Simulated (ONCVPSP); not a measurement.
## Os (Z = 76): ONCV pseudisation with Wu-Cohen, scalar-relativistic reference atom.

ONCVPSP 4.0.1 was run on this input:

```
# ATOM AND REFERENCE CONFIGURATION
# atsym  z   nc   nv     iexc    psfile
  Os 76.00   12    2  -118130      upf
#
#   n    l    f
    1    0    2.00
    2    0    2.00
    2    1    6.00
    3    0    2.00
    3    1    6.00
    3    2   10.00
    4    0    2.00
    4    1    6.00
    4    2   10.00
    4    3   14.00
    5    0    2.00
    5    1    6.00
    5    2    6.00
    6    0    2.00
#
# PSEUDOPOTENTIAL AND OPTIMIZATION
# lmax
    2
#
#   l,   rc,      ep,       ncon, nbas, qcut
    0    1.90    0.00    5   10    3.60
    1    1.65    0.17    4    7    4.70
    2    1.65    0.00    4    7    5.20
#
# LOCAL POTENTIAL
# lloc, lpopt,  rc(5),   dvloc0
    2    5    1.65    0.00
#
# VANDERBILT-KLEINMAN-BYLANDER PROJECTORs
# l, nproj, debl
    0    1    0.70
    1    2    2.50
    2    0    0.40
#
# MODEL CORE CHARGE
# icmod, fcfact, rcfact
    3    2.25    1.80
#
# LOG DERIVATIVE ANALYSIS
# epsh1, epsh2, depsh
   -2.00    5.00    0.02
#
# OUTPUT GRID
# rlmax, drl
    6.00    0.01
#
# TEST CONFIGURATIONS
# ncnf
    4
# nvcnf
#   n    l    f
    2
    5    2    6.00
    6    0    1.00
#
    2
    5    2    6.00
    6    0    0.00
#
    2
    5    2    5.00
    6    0    0.00
#
    2
    5    2    4.00
    6    0    0.00
#
```

Command:

```bash
oncvpsp.x < Os.dat > Os.out
```

Resulting log (shortened: citation, most of the input echo, consistency checks and plot data are left out):

```
ONCVPSP  (Optimized Norm-Conservinng Vanderbilt PSeudopotential)
scalar-relativistic version 4.0.1

#   n    l    f        energy (Ha)
    1    0    2.00    -2.7148382E+03
    2    0    2.00    -4.7280453E+02
    2    1    6.00    -4.1169912E+02
    3    0    2.00    -1.1002287E+02
    3    1    6.00    -9.2083562E+01
    3    2   10.00    -7.2041471E+01
    4    0    2.00    -2.3212009E+01
    4    1    6.00    -1.7328317E+01
    4    2   10.00    -1.0025188E+01
    4    3   14.00    -1.9113830E+00
    5    0    2.00    -3.3660475E+00
    5    1    6.00    -1.8688501E+00
    5    2    6.00    -2.3078050E-01
    6    0    2.00    -2.2784249E-01

Reference configufation results
  iterations    27
  all-electron total energy (Ha)   -1.72526684D+04

Begin loop to  construct optimized pseudo wave functions
and semi-local pseudopoentials for all angular momenta

Calculating optimized projector #   1

 for l=   0

    Fraction of norm inside rc  0.131988
    Optimizing pswf for qcut=   3.59 a_B^-1,  ecut=   6.45 Ha

optimize: ERROR ps0norm > uunorm, code will stop
```

The run stopped because the continuity conditions at rc already need more norm inside rc than the all-electron wave has, so norm conservation cannot be met.

The run took about 0.41 s on one core of a shared server CPU.
